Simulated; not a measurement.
Program: an electronic-structure code.

Input:

```yaml
crystal:
  periodic: [false, false, false]
  atoms:
    - { symbol: O, position_ang: [-0.437516, 1.919047, -2.267458] }
    - { symbol: C, position_ang: [-1.205692, 2.077523, -1.294025] }
    - { symbol: Al, position_ang: [-0.695481, 0.181129, -1.277289] }
    - { symbol: B, position_ang: [0.89847, -0.326361, 0.009136] }
    - { symbol: Si, position_ang: [0.722986, -1.40902, 1.701051] }
    - { symbol: H, position_ang: [-1.617239, 3.099111, -1.121742] }
    - { symbol: H, position_ang: [-1.645855, -0.769813, -2.11167] }
    - { symbol: H, position_ang: [2.01, 0.110869, -0.194462] }
    - { symbol: H, position_ang: [-0.51795, -2.239306, 1.793604] }
    - { symbol: H, position_ang: [0.659924, -0.398414, 2.812053] }
    - { symbol: H, position_ang: [1.893754, -2.301766, 1.971302] }
basis:
  gaussian: { orbitals: def2-SVP }
hamiltonian:
  xc: b3lyp
  dispersion: d4
neb:
  order_check: false
  images: 2
  f_tol: 0.03
  max_iterations: 8
  climbing: false
  final_atoms:
    - { symbol: O, position_ang: [-1.01653214, 2.01180283, -0.00030583] }
    - { symbol: C, position_ang: [-0.56807714, 0.94569993, -0.68632017] }
    - { symbol: Al, position_ang: [-0.265222, -0.00032725, -2.23056788] }
    - { symbol: B, position_ang: [0.10230055, -0.25788848, -0.13801911] }
    - { symbol: Si, position_ang: [0.63066055, -0.81634928, 1.71675985] }
    - { symbol: H, position_ang: [-1.40416503, 2.65685713, -0.60384564] }
    - { symbol: H, position_ang: [-0.13859963, -0.58362036, -3.68331646] }
    - { symbol: H, position_ang: [0.40145028, -1.11637543, -1.04638172] }
    - { symbol: H, position_ang: [-0.55129428, -1.25715687, 2.5236163] }
    - { symbol: H, position_ang: [1.27081884, 0.31548801, 2.45596711] }
    - { symbol: H, position_ang: [1.60406099, -1.95513122, 1.71291355] }
  initial_path: idpp
  optimiser: quickmin
```

Launched with:

```bash
$ dft run input.yaml --threads 2 --pin off --max-ram 3072MiB --backend cpu --events-out ev --progress --plain --runs-dir out
```

**Question.** What happens when this is run?

**Answer.** The input was rejected before any iteration.

```
Error: YAML parse error: error: line 39 column 14: unknown variant `quickmin`, expected one of quadratic_models, fire, lbfgs
  --> <input>:39:14
   |
37 |     - { symbol: H, position_ang: [1.60406099, -1.95513122, 1.71291355] }
38 |   initial_path: idpp
39 |   optimiser: quickmin
   |              ^ unknown variant `quickmin`, expected one of quadratic_models, fire, lbfgs
```

Run time: the B3LYP-D4/def2-SVP path search behind this (11 atoms in its input) lasted 0.02 s of wall time on 2 threads of Arm Neoverse V2. The host was shared, and the program was a development build.
